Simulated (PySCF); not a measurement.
Isomers of C7H12N2Si.

All values: PBE0/pcSseg-1 (PySCF) at GFN2-xTB geometries, gas phase, one conformer each.

(1) Rank by HOMO–LUMO gap, lowest first.
A. `[CH3:1][CH2:2][NH:3][SiH2:4][c:5]1[cH:6][cH:7][cH:8][cH:9][n:10]1` with C1–C2–N3–Si4 -82°, C2–N3–Si4–C5 -179°, N3–Si4–C5–C6 72°
B. `[CH3:1][NH:2][SiH2:3][CH2:4][c:5]1[cH:6][cH:7][cH:8][cH:9][n:10]1` with C1–N2–Si3–C4 178°, N2–Si3–C4–C5 -173°, Si3–C4–C5–C6 87°
C. `[CH3:1][NH:2][CH2:3][SiH2:4][c:5]1[cH:6][cH:7][cH:8][cH:9][n:10]1` with C1–N2–C3–Si4 -179°, N2–C3–Si4–C5 -179°, C3–Si4–C5–C6 143°
D. `[CH3:1][NH:2][Si@@H:3]([CH3:4])[c:5]1[cH:6][cH:7][cH:8][cH:9][n:10]1` with C1–N2–Si3–C4 51°, N2–Si3–C5–C6 169°
E. `[CH:1]#[C:2][CH2:3][C@H:4]([CH2:5][CH2:6][C:7]#[N:8])[NH:9][SiH3:10]` with C2–C3–C4–C5 -64°, C3–C4–C5–C6 173°, C4–C5–C6–C7 -67°, C3–C4–N9–Si10 -93°
F. `[CH3:1][c:2]1[cH:3][cH:4][cH:5][cH:6][c:7]1[NH:8][NH:9][SiH3:10]` with C6–C7–N8–N9 -26°, C7–N8–N9–Si10 -67°

(2) Rank by dipole moment, lowest first.
A. `[CH3:1][NH:2][Si@@H:3]([CH3:4])[c:5]1[cH:6][cH:7][cH:8][cH:9][n:10]1` with C1–N2–Si3–C4 51°, N2–Si3–C5–C6 169°
B. `[CH3:1][NH:2][SiH2:3][CH2:4][c:5]1[cH:6][cH:7][cH:8][cH:9][n:10]1` with C1–N2–Si3–C4 178°, N2–Si3–C4–C5 -173°, Si3–C4–C5–C6 87°
C. `[CH3:1][CH2:2][NH:3][SiH2:4][c:5]1[cH:6][cH:7][cH:8][cH:9][n:10]1` with C1–C2–N3–Si4 -82°, C2–N3–Si4–C5 -179°, N3–Si4–C5–C6 72°
D. `[CH3:1][c:2]1[cH:3][cH:4][cH:5][cH:6][c:7]1[NH:8][NH:9][SiH3:10]` with C6–C7–N8–N9 -26°, C7–N8–N9–Si10 -67°
E. `[CH:1]#[C:2][CH2:3][C@H:4]([CH2:5][CH2:6][C:7]#[N:8])[NH:9][SiH3:10]` with C2–C3–C4–C5 -64°, C3–C4–C5–C6 173°, C4–C5–C6–C7 -67°, C3–C4–N9–Si10 -93°
F. `[CH2:1]=[CH:2][c:3]1[cH:4][n:5][n:6]([SiH:7]([CH3:8])[CH3:9])[cH:10]1` with C1–C2–C3–C4 180°, N5–N6–Si7–C8 60°

(3) Rank by the highest IAO charge on any atom, lowest value first.
A. `[CH2:1]=[CH:2][c:3]1[cH:4][n:5][n:6]([SiH:7]([CH3:8])[CH3:9])[cH:10]1` with C1–C2–C3–C4 180°, N5–N6–Si7–C8 60°
B. `[CH3:1][NH:2][CH2:3][SiH2:4][c:5]1[cH:6][cH:7][cH:8][cH:9][n:10]1` with C1–N2–C3–Si4 -179°, N2–C3–Si4–C5 -179°, C3–Si4–C5–C6 143°
C. `[CH3:1][NH:2][SiH2:3][CH2:4][c:5]1[cH:6][cH:7][cH:8][cH:9][n:10]1` with C1–N2–Si3–C4 178°, N2–Si3–C4–C5 -173°, Si3–C4–C5–C6 87°
D. `[CH:1]#[C:2][CH2:3][C@H:4]([CH2:5][CH2:6][C:7]#[N:8])[NH:9][SiH3:10]` with C2–C3–C4–C5 -64°, C3–C4–C5–C6 173°, C4–C5–C6–C7 -67°, C3–C4–N9–Si10 -93°
E. `[CH3:1][CH2:2][NH:3][SiH2:4][c:5]1[cH:6][cH:7][cH:8][cH:9][n:10]1` with C1–C2–N3–Si4 -82°, C2–N3–Si4–C5 -179°, N3–Si4–C5–C6 72°

## Answers

(1) C (5.22 eV), D (5.39 eV), A (5.74 eV), F (5.92 eV), B (6.05 eV), E (7.44 eV).

(2) D (0.79 D), B (1.21 D), A (1.58 D), F (1.74 D), C (1.96 D), E (4.53 D).

(3) D (+0.744 e), B (+0.764 e), E (+0.891 e), C (+0.911 e), A (+1.053 e).

All values together:

| SMILES | μ (D) | HOMO (eV) | LUMO (eV) | lowest IAO charge (e) | highest IAO charge (e) | lowest Hirshfeld charge (e) | highest Hirshfeld charge (e) |
| --- | --- | --- | --- | --- | --- | --- | --- |
| C=Cc1cnn([SiH](C)C)c1 | 1.74 | -6.28 | -0.46 | -0.728 (C) | +1.053 (Si) | -0.213 (C) | +0.432 (Si) |
| Cc1ccccc1NN[SiH3] | 0.79 | -5.87 | 0.05 | -0.586 (N) | +0.740 (Si) | -0.197 (N) | +0.343 (Si) |
| CN[SiH2]Cc1ccccn1 | 1.21 | -6.64 | -0.60 | -0.680 (N) | +0.911 (Si) | -0.248 (N) | +0.364 (Si) |
| CN[Si@@H](C)c1ccccn1 | 1.58 | -6.25 | -0.86 | -0.743 (C) | +1.038 (Si) | -0.248 (N) | +0.382 (Si) |
| CNC[SiH2]c1ccccn1 | 1.78 | -6.21 | -0.98 | -0.421 (C) | +0.764 (Si) | -0.173 (N) | +0.329 (Si) |
| C#CC[C@H](CCC#N)N[SiH3] | 4.53 | -7.16 | 0.28 | -0.679 (N) | +0.744 (Si) | -0.235 (N) | +0.351 (Si) |
| CCN[SiH2]c1ccccn1 | 1.96 | -6.65 | -0.91 | -0.676 (N) | +0.891 (Si) | -0.245 (N) | +0.353 (Si) |

Conformers: `[CH2:1]=[CH:2][c:3]1[cH:4][n:5][n:6]([SiH:7]([CH3:8])[CH3:9])[cH:10]1` with C1–C2–C3–C4 180°, N5–N6–Si7–C8 60°; `[CH3:1][c:2]1[cH:3][cH:4][cH:5][cH:6][c:7]1[NH:8][NH:9][SiH3:10]` with C6–C7–N8–N9 -26°, C7–N8–N9–Si10 -67°; `[CH3:1][NH:2][SiH2:3][CH2:4][c:5]1[cH:6][cH:7][cH:8][cH:9][n:10]1` with C1–N2–Si3–C4 178°, N2–Si3–C4–C5 -173°, Si3–C4–C5–C6 87°; `[CH3:1][NH:2][Si@@H:3]([CH3:4])[c:5]1[cH:6][cH:7][cH:8][cH:9][n:10]1` with C1–N2–Si3–C4 51°, N2–Si3–C5–C6 169°; `[CH3:1][NH:2][CH2:3][SiH2:4][c:5]1[cH:6][cH:7][cH:8][cH:9][n:10]1` with C1–N2–C3–Si4 -179°, N2–C3–Si4–C5 -179°, C3–Si4–C5–C6 143°; `[CH:1]#[C:2][CH2:3][C@H:4]([CH2:5][CH2:6][C:7]#[N:8])[NH:9][SiH3:10]` with C2–C3–C4–C5 -64°, C3–C4–C5–C6 173°, C4–C5–C6–C7 -67°, C3–C4–N9–Si10 -93°; `[CH3:1][CH2:2][NH:3][SiH2:4][c:5]1[cH:6][cH:7][cH:8][cH:9][n:10]1` with C1–C2–N3–Si4 -82°, C2–N3–Si4–C5 -179°, N3–Si4–C5–C6 72°.

Time and hardware: 7 timed runs behind this (PBE0/pcSseg-1 NMR shielding; inputs of 22 atoms) took 49 s to 2.1 min of wall time each (median 1.7 min), on one thread of Arm Neoverse N1 or Arm Neoverse V1. The hosts were shared with other jobs, which can slow a run.
